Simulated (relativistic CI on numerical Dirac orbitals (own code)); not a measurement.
# Line list: Electric-dipole lines, Fl⁷⁹⁺

Calculated at this level of theory: Dirac-Coulomb-Breit CI, KLI orbitals optimised for each configuration, model QED (radiative potential, 1s self-energy scaled to tabulated hydrogen-like ionisation energies up to Z = 110 and extrapolated), unscaled Slater integrals (own radial code, finite nucleus).

Configuration list (outside the closed core [Ar] 3d10): 4s²4p⁵, 4s²4p⁴4d, 4s4p⁶, 4s²4p⁴4f, 4s4p⁵4d, 4s4p⁵4f, 4s²4p³4d4f, 4s4p⁴4d², 4p⁶4d, 4p⁶4f, 4s²4p⁴5s, 4s4p⁴4f², 4s²4p³4f5s, 4s²4p⁴5p, 4p⁵4d4f, 4s4p⁴4d5s, 4p⁶5s, 4s²4p⁴5d, 4s4p⁵5s, 4s²4p⁴5f, 4s²4p⁴5g, 4s4p⁵5p, 4s²4p⁴6s, 4p⁵4f5s, 4s4p⁵5d, 4s²4p⁴6p, 4s4p⁴5s², 4s²4p³4d², 4s²4p²4d³, 4s²4p²4d²4f, 4s4p³4d³, 4s4p³4d²4f, 4s²4p²4d²5s, 4p⁵4d², 4p⁴4d³, 4p⁴4d²4f, 4p⁴4d²5s, 4s²4p³5s², 4s²4p²4d5s², 4s²4p²4f5s², 4s4p³4d5s², 4s4p³4f5s², 4p⁵4d5s, 4p⁴4d4f5s, 4p⁴4d5s². Double excitations out of closed p, d and f shells are left out; levels of such configurations are missing from the list, as are those of other unlisted configurations, and high levels can miss mixing partners. These lack a partner that the ground configuration has and come out too high: 4s²4p⁴5p, 4s²4p⁴5d, 4s4p⁵5s, 4s²4p⁴5f, 4s²4p⁴5g.

```tsv
λ vac (nm)	Lower	Upper	A (s⁻¹)	E lower (10³ cm⁻¹)	E upper (10³ cm⁻¹)
0.61167	4s²4p⁵ ²P°3/2 [1]	4s²4p⁴5s ²P3/2 [358]	9.34e+13	0.0	16348.7
0.88134	4s²4p⁴4d ²D5/2 [12]	4s²4p³4d² ²F°7/2 [332]	3.51e+13	4256.3	15602.7
0.88336	4s²4p³4d² ²G°7/2 [16]	4s²4p²4d³ ²F5/2 [359]	7.95e+13	5032.0	16352.4
0.88720	4s²4p⁴4d ²D3/2 [2]	4s²4p³4d² ⁴P°1/2 [210]	8.26e+13	2433.8	13705.2
0.88816	4s²4p⁴4d ⁴D5/2 [3]	4s²4p³4d² ⁴D°3/2 [213]	6.79e+13	2489.7	13748.9
0.88887	4s²4p⁴4d ²F7/2 [5]	4s²4p³4d² ²D°5/2 [214]	7.21e+13	2502.6	13752.9
0.88889	4s²4p⁴4d ²D3/2 [6]	4s²4p³4d² ²D°3/2 [219]	9.42e+13	2636.3	13886.2
0.89025	4s²4p⁴4d ⁴F9/2 [8]	4s²4p³4d² ⁴D°7/2 [292]	7.38e+13	3923.0	15155.8
0.89079	4s²4p⁴4d ²F7/2 [5]	4s²4p³4d² ²F°7/2 [212]	7.59e+13	2502.6	13728.6
0.89218	4s²4p⁴4d ²F7/2 [7]	4s²4p³4d² ⁴P°5/2 [285]	4.62e+13	3910.6	15119.1
0.89233	4s²4p⁴4d ⁴D5/2 [3]	4s²4p³4d² ²D°5/2 [209]	3.38e+13	2489.7	13696.3
0.89384	4s²4p⁴4d ⁴F9/2 [8]	4s²4p³4d² ²G°9/2 [281]	3.13e+13	3923.0	15110.6
0.89504	4s²4p⁵ ²P°3/2 [1]	4s²4p⁴4d ²P1/2 [127]	8.81e+13	0.0	11172.7
0.89526	4s²4p⁴4d ²D5/2 [10]	4s²4p³4d² ²F°7/2 [304]	5.65e+13	4119.9	15289.8
0.89566	4s²4p⁴4d ²D5/2 [10]	4s²4p³4d² ²F°5/2 [303]	7.07e+13	4119.9	15284.8
0.89586	4s²4p⁴4d ²P1/2 [9]	4s²4p³4d² ²D°3/2 [293]	5.30e+13	3998.4	15160.8
0.89645	4s²4p⁴4d ⁴F9/2 [8]	4s²4p³4d² ⁴G°11/2 [276]	5.09e+13	3923.0	15078.1
0.89651	4s²4p⁵ ²P°3/2 [1]	4s²4p⁴4d ²P3/2 [124]	5.30e+13	0.0	11154.3
0.89665	4s²4p⁴4d ²F7/2 [7]	4s²4p³4d² ⁴F°7/2 [274]	2.39e+13	3910.6	15063.1
0.89706	4s²4p⁴4d ²F7/2 [7]	4s²4p³4d² ²G°9/2 [273]	3.65e+13	3910.6	15058.1
0.89812	4s²4p⁵ ²P°3/2 [1]	4s²4p⁴4d ²D5/2 [123]	5.26e+13	0.0	11134.4
0.90389	4s²4p³4d² ²G°7/2 [16]	4s²4p²4d³ ²G7/2 [350]	5.27e+13	5032.0	16095.3
0.95815	4s²4p⁴4d ²F7/2 [5]	4s4p⁵4d ²F°5/2 [181]	2.33e+13	2502.6	12939.4
0.96058	4s²4p³4d² ²G°7/2 [16]	4s4p⁴4d² ²G7/2 [319]	3.64e+13	5032.0	15442.4
2.2209	4s²4p⁴4d ²F7/2 [5]	4s²4p⁴4f ²G°9/2 [37]	7.08e+12	2502.6	7005.3
2.2218	4s²4p³4d² ²G°7/2 [16]	4s²4p³4d4f ²H9/2 [74]	6.44e+12	5032.0	9532.8
2.2539	4s²4p⁴4d ⁴D5/2 [3]	4s²4p⁴4f ⁴F°7/2 [36]	4.70e+12	2489.7	6926.5
2.3494	4s²4p⁵ ²P°3/2 [1]	4s²4p⁴4d ²D5/2 [12]	5.46e+12	0.0	4256.3
2.3778	4s²4p⁵ ²P°3/2 [1]	4s²4p⁴4d ²P3/2 [11]	3.76e+12	0.0	4205.6
2.4203	4s²4p⁴4d ²D5/2 [12]	4s²4p³4d² ²F°7/2 [53]	6.48e+12	4256.3	8388.0
```

Terms are leading LS components. Brackets give the number of a level in order of energy, since labels repeat. The list gives strong lines, with weight on those to low levels, without lines whose two gauges differ by over a factor of 2.5, among the lowest 400 of 9425 levels, so that lines to higher ones, which can be the strongest, are missing. Levels whose partners in the same complex of configurations lie outside the list can be far off, and so can their lines. Rates are taken at the computed energies, electric ones in the length gauge.

At this charge energies of transitions that change n are usually good to better than 1 %, and those within a shell (Δn = 0) to a few per cent.

Question: From the table, what is the radiative lifetime of 4s²4p⁴5s ²P3/2?

Answer: The listed rates from this level add up to about 9.34e+13 s⁻¹, 100 % of its decay; with all channels τ = 1.07e-14 s.

LS names give the leading component of a level, which can be under half, so a name can repeat, a term be missing and a line seem to break the LS rules.

Timing: the calculation behind this needed 26 s on one thread of Intel Xeon Platinum 8259CL (Skylake/Cascade Lake). The host was shared with other jobs, which can slow a run.
